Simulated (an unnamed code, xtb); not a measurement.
PBE against PBE0 for GaCl3, multiplicity 1. Each level is taken at its own relaxed geometries (xtb for GFN2-xTB; the unnamed code for the rest; where no basis is named, def2-TZVP; correlated levels with the program's default frozen cores; DFT functionals carry a dispersion term only where D3 is named).

The structure compared is the lowest at PBE0 among those that both levels reach and that pass the checks made (modes over 15 cm⁻¹, clear bonding, no singlet with degenerate open orbitals and, where defined, T1 under 0.022 for singlets or 0.03 for open shells and <S²> within 0.1 of the pure value). Its geometry at PBE0:

```xyz
4

Ga    -0.0001     0.0000     0.0000
Cl     2.1127     0.0000     0.0000
Cl    -1.0563     1.8298     0.0000
Cl    -1.0563    -1.8298     0.0000
```
Charge 0, spin multiplicity 1.

```tsv
quantity	GFN2-xTB	PBE	PBE0	MP2
mean Cl–Ga bond (Å)	2.089	___	2.113	2.110
highest mode (cm⁻¹)	397	___	470	482
harmonic zero-point energy (kcal/mol)	2.07	___	2.44	2.50
```

Question: Estimate the withheld PBE values from the levels shown.

Answer: 
- mean Cl–Ga bond (Å), PBE: 2.131
- highest mode (cm⁻¹), PBE: 449
- harmonic zero-point energy (kcal/mol), PBE: 2.33

PBE − PBE0: mean Cl–Ga bond (Å) +0.018; highest mode (cm⁻¹) -21; harmonic zero-point energy (kcal/mol) -0.11.

The ab initio and DFT runs are restricted. MP2 started from a stationary point reached with PBE0/def2-TZVP. Only some starts were tried; other isomers or loose complexes may lie lower. Modes are matched by rank, not by symmetry. 

PBE0 is itself an approximate functional, so these are differences between two approximations. Differences are taken before rounding.
Bonds are judged by distance (1.2 times the sum of covalent radii, 1.32 for bridging hydrogen, 1.5 where pieces are held stiffly; atoms across a flat four-ring of two O, N, S or halogen bridges, and doubly bridged s-block atoms, are not joined).
